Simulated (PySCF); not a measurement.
Ga(H)(Cl)2(OH2) (Cl₂GaH₃O), SMILES O.[GaH]([Cl])[Cl] (of its parts, which are bonded in the computed structure), neutral, multiplicity 1.

The structure is a stationary point at B3LYP-D3(BJ)/def2-SVP. The structure was generated by enumeration; whether it is a known compound was not checked.

Level of theory: PBE/def2-TZVP in PySCF.

Isolated molecule, no solvent.

Computed frontier levels, gap, dipole moment and polarisability:
```json
{
 "highest_occupied_level": "-7.28 eV",
 "lowest_empty_level": "-1.36 eV",
 "orbital_gap": "5.92 eV",
 "dipole_moment": "3.29 D",
 "quadrupole, principal values (traceless, Buckingham form, about the centre of nuclear charge)": "-7.78, -4.57, 12.35 D·Å",
 "mean_static_polarisability": "60.0 bohr³ (8.88 Å³)",
 "polarisability_principal_values": "53.1, 56.9, 69.9 bohr³"
}
```
